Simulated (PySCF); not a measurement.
Bonds: In1-N2, In1-N12, N2-C3, N2-C4, N12-C13, N12-C14. In1 carries H22, H23, H24; N2 carries H5; C3 carries H6, H7, H8; C4 carries H9, H10, H11; N12 carries H15; C13 carries H16, H17, H18; C14 carries H19, H20, H21.

PySCF calculation with structure optimised with PBE0-D3(BJ)/def2-SVP and KT2/pcSseg-1 (def2-TZVP on In) with gauge-including orbitals; single conformer, scalar relativity only through the core potential, rapidly exchanging positions averaged, no solvent.

References, each an isolated molecule treated in the same way: TMS for 13C (183.22 ppm), 1H (31.18 ppm); 15N (264.30 ppm) against NH3.

```json
{"atoms": "H22/H23/H24", "nucleus": "1H", "count": "3", "δ (ppm)": "4.72"}
{"atoms": "C3/C4/C13/C14", "nucleus": "13C", "count": "4", "δ (ppm)": "?"}
{"atoms": "H6/H7/H8/H9/H10/H11/H16/H17/H18/H19/H20/H21", "nucleus": "1H", "count": "12", "δ (ppm)": "2.33"}
{"atoms": "N2/N12", "nucleus": "15N", "count": "2", "δ (ppm)": "50.1"}
{"atoms": "H5/H15", "nucleus": "1H", "count": "2", "δ (ppm)": "?"}
```

Task: Estimate the values marked ?.

Result: 
- C3/C4/C13/C14: 39.5 ppm, carbon bonded to N, 3 H
- H5/H15: 0.25 ppm, hydrogen on a nitrogen bonded to 2 C, In

In is described by an effective core potential, so it has no shielding of its own here; spin–orbit effects on the atoms bonded to it, which can be large, are absent, and the values of these neighbours are rough. OH/NH shifts are gas-phase values; hydrogen bonding in solution moves them, usually downfield. Shifts are as computed, not scaled to solution data. Of 1211 compounds with measured shifts, 218 miss one by over three times the rms of a fit or turn the order of signals round; such compounds aren't used in these exercises. Experimental scales use liquid or dissolved standards, which lie at an offset from isolated NH3 (liquid NH3: subtract about 20 ppm).

Run time: the KT2/pcSseg-1 In:def2-TZVP NMR shielding run behind this (24 atoms in its input) took 65 s (wall time) on one thread of Arm Neoverse V2, with a peak memory of 1.3 GiB. The host was shared with other jobs, which can slow a run.
